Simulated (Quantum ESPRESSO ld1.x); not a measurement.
Task: Excited configurations of Cf IV: one electron is placed in a higher orbital outside [Rn] 5f8. The ground configuration is [Rn] 5f9. Method: Dirac Kohn-Sham, PBEsol, spin-unpolarised, spherical densities, point nucleus; open shells fill j = l - 1/2 first; computed with ld1.x of Quantum ESPRESSO 7.5. Excitation = E - E(ground); binding = E(ion) - E, where the ion is the core of charge +4; n* = 4/sqrt(2 binding) in atomic units, and the quantum defect is n - n*.

outer orbital  excitation (eV)  binding (eV)     n*  quantum defect  eigenvalue (eV)  <r> (bohr)
6d3/2                    9.009        30.417  2.675           3.325          -25.476       2.223
7s1/2                    9.965        29.461  2.718           4.282          -25.855       2.913
7p1/2                   15.501        23.925  3.016           3.984          -20.873       3.336
7d3/2                   24.373        15.053  3.803           3.197          -13.174       4.906
7f5/2                   30.371         9.055  4.903           2.097           -7.865       7.695

Estimate the row for 6f5/2.

Result: excitation (eV) 25.692; binding (eV) 13.734; n* 3.981; quantum defect 2.019; eigenvalue (eV) -11.543; <r> (bohr) 4.445. The Delta-SCF ionisation energy is 39.426 eV (NIST Atomic Spectra Database: 37.7 eV, semi-empirical). Self-interaction in the functional shifts the binding energies and quantum defects, so they are the method's values and not measured ones. Spin polarisation and multiplet splitting are left out, so open shells lie too high by an amount that depends on their filling.

Beside tabulated values, note that spin-unpolarised runs miss the spin-polarisation part of the exchange energy of open shells.

Time and hardware: 8 timed runs behind this took 1.6 to 2.5 s of wall time each (median 1.9 s), on one thread (processor not recorded).
